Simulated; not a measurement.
Initial-state core-level shifts of the astatine ion At3+ when its valence configuration changes from [Hg] 6p2. All-electron calculation, scalar-relativistic Kohn-Sham, LDA (Slater exchange, Perdew-Wang correlation), spin-polarised, spherical densities, finite nucleus; open shells are filled with parallel spins first (spin-orbit coupling, left out, can overturn this in heavy ions); Fermi nuclear charge, rms radius 5.5391 fm. Program: a radial shooting solver on a logarithmic mesh with Libxc functionals. Shifts are changes of the shell-averaged eigenvalues in eV (positive: less bound); the change of the density at the nucleus, which sets a Mossbauer isomer shift, is in e/bohr^3, on a base of 3.791e+06.

| valence | 1s | 2p | 4d | 5s | density at nucleus |
|---|---|---|---|---|---|
| [Xe] 4f12 5d10 6s2 6p4 | -48.352 | -51.544 | -45.195 | -23.726 | +808.3 |
| [Xe] 4f12.5 5d10 6s2 6p3.5 | -35.965 | -38.328 | -33.712 | -17.739 | +601.3 |
| [Xe] 4f13 5d10 6s2 6p3 | -23.745 | -25.299 | -22.321 | -11.762 | +398.5 |
| [Xe] 4f13.5 5d9.5 6s2 6p3 | -15.477 | -16.377 | -14.727 | -9.129 | +254.4 |
| [Xe] 4f14 5d9 6s2 6p3 | -7.300 | -7.562 | -7.171 | -6.478 | +112.0 |
| [Xe] 4f14 5d10 6s1 6p3 | -1.618 | -1.588 | -1.621 | -1.590 | -535.8 |
| [Xe] 4f13.5 5d10 6s1 6p3.5 | -13.485 | -14.222 | -12.805 | -7.525 | -359.8 |
| [Xe] 4f13.5 5d9 6s2 6p3.5 | -19.269 | -20.309 | -18.432 | -12.444 | +310.3 |
| [Xe] 4f14 5d8 6s2 6p4 | -14.826 | -15.370 | -14.526 | -13.040 | +224.0 |

Time and hardware: 10 timed runs behind this took 0.23 to 0.25 s of wall time each (median 0.23 s), on one thread (processor not recorded).
